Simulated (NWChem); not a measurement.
|  | SMILES | formula | geometry optimised at |
|---|---|---|---|
| A | PP | P2H4 | B3LYP/6-31G* (spherical d) |
| B | O=[Se]=O | SeO2 | B3LYP/6-31G* (spherical d) |
| C | SS | H2S2 | PBE0/def2-SVP |
| D | Cl[C]F | CClF, singlet | PBE0/def2-SVP |

Problem. Rank by vertical ionisation energy (ΔSCF), lowest first, as NWChem gives it at PBE/def2-SVP.

Solution. A (8.90 eV), C (9.70 eV), D (10.44 eV), B (11.36 eV)
